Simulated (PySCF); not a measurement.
Spinor energies of Ac⁶⁹⁺ (actinium, charge +69)

Start: [Ar] 3d2; 3d3/2 filled at m_j = +1/2, +3/2. Calculated with PySCF 2.14 in an even-tempered Gaussian basis (15 s from 25 bohr⁻², ratio 2.8; 13 p from 32 bohr⁻², ratio 2.8; 8 d from 32 bohr⁻², ratio 2.8; 3 f from 100 bohr⁻², ratio 3): generalised Hartree-Fock with the X2C-1e Hamiltonian and a Gaussian nucleus; one run each with spin-orbit coupling (SO) switched off, then screened by Boettger's factors.

```tsv
spinor shell	electrons	ε, spin-free (eV)	ε, screened SO (eV)	weight of nominal j (screened SO)	rms radius, screened SO (bohr)
1s1/2	2	-112962.3	-112894.5	1.000	0.0161
2s1/2	2	-25387.5	-25363.5	1.000	0.0645
2p1/2	2	-22237.6	-24656.5	1.000	0.0541
2p3/2	4	-22237.6	-21345.3	1.000	0.0630
3s1/2	2	-9805.9	-9798.3	1.000	0.159
3p1/2	2	-8884.8	-9521.6	1.000	0.150
3p3/2	4	-8884.8	-8642.9	1.000	0.166
3d3/2	2	-8217.1	-8318.8	1.000	0.141
```

```tsv
quantity	spin-free	screened SO
E (hartree)	-20297.12020	-20369.02781
M_J	2	2
⟨J²⟩	8.000	6.003
⟨L²⟩	12.000	10.101
⟨S²⟩	2.000	1.597
```

Each row is a mean over spinors that exchange with the open shell spreads, by up to 43.757 eV (3p1/2).

Breit and QED terms are absent; they matter most for the inner s and p1/2 levels.

Densities and radii are taken from the X2C orbitals without a picture-change correction, which distorts them close to the nucleus.

Without spin-orbit coupling the j labels of p, d and f shells carry no meaning; the spin-free column gives the mean over the occupied spinors of each nl shell, and its ⟨J²⟩ belongs to a mixture of degenerate components.

Time and hardware: of two timed runs behind this, the shorter needed 5.3 s of wall time and the longer 11 s, on one thread of Intel Xeon Platinum 8375C. The hosts were shared with other jobs, which can slow a run. Work shared with other runs, such as the integrals, isn't counted.
